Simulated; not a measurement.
Reactions of `CC[N](C)[InH2]`.

Program: an electronic-structure code. Geometries: PBE0-D4/def2-TZVP. ΔE: electronic, gas phase. CCSD(T)/CBS is the MP2 limit (def2-TZVPP, def2-QZVPP) plus CCSD(T) − MP2 in def2-TZVPP, frozen cores. This one scheme is used for every species. Functionals use def2-TZVPP. def2 core potentials past Kr. For Ge, I, In, Se outer-core shells are correlated without core-valence functions, which leaves a few kJ/mol of doubt a bond. Scalar relativity is left out up to krypton. Each species was taken in one conformer, which may not be the lowest.

```tsv
reaction	CCSD(T)/CBS(def2) (kJ/mol)
`CC[N](C)[InH2]` + `CC(C)(C)N` → `CC(C)(C)[NH][InH2]` + `CCNC`	-2
`CC[N](C)[InH2]` + H₂Se → `CC[SeH]` + `C[NH][InH2]`	?
`CC[N](C)[InH2]` + `C[NH][AlH2]` → `CC[N](C)[AlH2]` + `C[NH][InH2]`	8
`CC[N](C)[InH2]` + H₂ → `[InH3]` + `CCNC`	14
`CC[N](C)[InH2]` + `O[SiH3]` → `[SiH3][O][InH2]` + `CCNC`	-39
`CC[N](C)[InH2]` + `[NH2][GeH3]` → `C[NH][GeH3]` + `C[N](C)[InH2]`	49
`CC[N](C)[InH2]` + `O[Si]1(Cl)CO1` → `CO[Si]1(Cl)CO1` + `C[N](C)[InH2]`	?
`CC[N](C)[InH2]` + CH₃SH → `C[S][InH2]` + `CCNC`	-69
`CC[N](C)[InH2]` + HI → `[InH2][I]` + `CCNC`	?
```

Task: Fill in the missing values. (Estimate.)

Result: the program gave: `CC[N](C)[InH2]` + H₂Se → `CC[SeH]` + `C[NH][InH2]`: -14.2 kJ/mol; `CC[N](C)[InH2]` + `O[Si]1(Cl)CO1` → `CO[Si]1(Cl)CO1` + `C[N](C)[InH2]`: +64.4 kJ/mol; `CC[N](C)[InH2]` + HI → `[InH2][I]` + `CCNC`: -134.4 kJ/mol.

Largest T1 diagnostic: 0.017, for `C[N](C)[InH2]`.

Wall-clock times of runs on species here: CCSD(T)/def2-TZVPP single point (22 runs), 0.1 s to 10 min each. They ran on 2 to 8 threads of various AMD EPYC, Arm Neoverse and Intel Xeon processors (where recorded), plus one NVIDIA H100 GPU for one of the runs. Some shared hosts and GPUs; development build.
